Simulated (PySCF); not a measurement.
# Computed structure and properties of [Yb(ox)]+

System: [Yb(ox)]+ (singlet in the valence; each metal's 4f electrons, 13 of them, lie in its core potential, out of spins and levels); start: template (C2v). Method: PySCF 2.14.0, RKS TPSS, Yb lcecp-1-SVP with ECP59, O def2-SVP, C def2-SVP; non-relativistic Hamiltonian with scalar-relativistic core potentials where named; density fitting; no spin-orbit coupling.

Input of the relaxation:

```python
mol = gto.M(atom='''
Yb     0.00000     0.00000    -1.05025
O      1.33000    -0.00000     0.94455
O     -1.33000     0.00000     0.94455
C      0.78000    -0.00000     2.09455
C     -0.78000     0.00000     2.09455
O      1.35000    -0.00000     3.19455
O     -1.35000     0.00000     3.19455''',
    basis={'Yb': 'lcecp-1-SVP', 'O': 'def2-SVP', 'C': 'def2-SVP'},
    ecp={'Yb': 'lcecp-1-SVP'},
    charge=1, spin=0)
mf = dft.RKS(mol, xc='TPSS')
mf.grids.atom_grid = (50, 194)  # f atoms: unpruned, at least (60, 302)
mf = mf.density_fit()  # fitting sets: Yb AutoAux, O def2-universal-JKFIT, C def2-universal-JKFIT
mf.conv_tol = 1e-08; mf.max_cycle = 55
mf.kernel(dm0)  # dm0: converged density of the start geometry
# quasi-Newton relaxation in Cartesian coordinates to a largest gradient under 0.00045 Eh/bohr, steps kept in the point group
```

Run from Python with OMP_NUM_THREADS=2; the lines above give its settings. Where DIIS fails, smearing, a level shift and second-order steps follow.
It took 100 s on 2 threads of Intel(R) Xeon(R) 6975P-C (Granite Rapids), on a shared host, from the converged density of the start.

Course of the relaxation:

```json
{"step": "0", "energy above end (eV)": "2.6748", "largest force component within the symmetry (eV/Å)": "5.648"}
{"step": "1", "energy above end (eV)": "1.3297", "largest force component within the symmetry (eV/Å)": "5.773"}
{"step": "2", "energy above end (eV)": "0.1726", "largest force component within the symmetry (eV/Å)": "2.195"}
{"step": "3", "energy above end (eV)": "0.0592", "largest force component within the symmetry (eV/Å)": "1.617"}
{"step": "4", "energy above end (eV)": "0.0103", "largest force component within the symmetry (eV/Å)": "0.506"}
{"step": "5", "energy above end (eV)": "0.0013", "largest force component within the symmetry (eV/Å)": "0.160"}
{"step": "6", "energy above end (eV)": "0.0003", "largest force component within the symmetry (eV/Å)": "0.110"}
{"step": "7", "energy above end (eV)": "0.0000", "largest force component within the symmetry (eV/Å)": "0.018"}
{"step": "8", "energy above end (eV)": "0.0000", "largest force component within the symmetry (eV/Å)": "0.003"}
```

Relaxed geometry (C2v):

```xyz
7

Yb    0.0000    0.0000   -0.6964
O     1.2606    0.0000    0.8156
O    -1.2606    0.0000    0.8156
C     0.7896    0.0000    2.1356
C    -0.7896    0.0000    2.1356
O     1.4724    0.0000    3.1056
O    -1.4724    0.0000    3.1056
```

```
    contact      Å
Yb1–O2 (ox)  1.969
```

On the finer grid (75, 302):

```yaml
HOMO: -10.91 eV
LUMO: -8.83 eV
Dipole_about_the_centre_of_mass: 9.85 D
Set_of_Mulliken_populations_of_Yb1_outside_the_core_potential: s 2.22, p 6.13, d 1.17, f 0.05
D3_BJ_dispersion_energy_not_in_the_energies: -0.214 eV
```

| atom | Mulliken (e) | Löwdin (e) | spin (e) |
| --- | --- | --- | --- |
| Yb1 | 1.43 | 1.17 | 0.00 |
| O2 | -0.42 | -0.19 | 0.00 |
| O3 | -0.42 | -0.19 | 0.00 |
| C4 | 0.25 | 0.10 | 0.00 |
| C5 | 0.25 | 0.10 | 0.00 |
| O6 | -0.05 | 0.00 | 0.00 |
| O7 | -0.05 | 0.00 | 0.00 |

The 4f levels lie in the core potential and are missing. Their spin isn't counted.

No frequency check is given for this geometry.

Rigid scan of ox along the line from its metal:

```json
{"distance to the donors' midpoint (Å)": "1.21", "energy (eV)": "1.933"}
{"distance to the donors' midpoint (Å)": "1.31", "energy (eV)": "0.791"}
{"distance to the donors' midpoint (Å)": "1.41", "energy (eV)": "0.181"}
{"distance to the donors' midpoint (Å)": "1.51", "energy (eV)": "0.000"}
{"distance to the donors' midpoint (Å)": "1.61", "energy (eV)": "0.150"}
{"distance to the donors' midpoint (Å)": "1.71", "energy (eV)": "0.541"}
{"distance to the donors' midpoint (Å)": "1.81", "energy (eV)": "1.097"}
{"distance to the donors' midpoint (Å)": "1.96", "energy (eV)": "2.104"}
```

One start shape was tried, so this needn't be the lowest isomer.

An lcecp potential fixes the number of 4f electrons, so in runs with it no electron can move into or out of that shell.
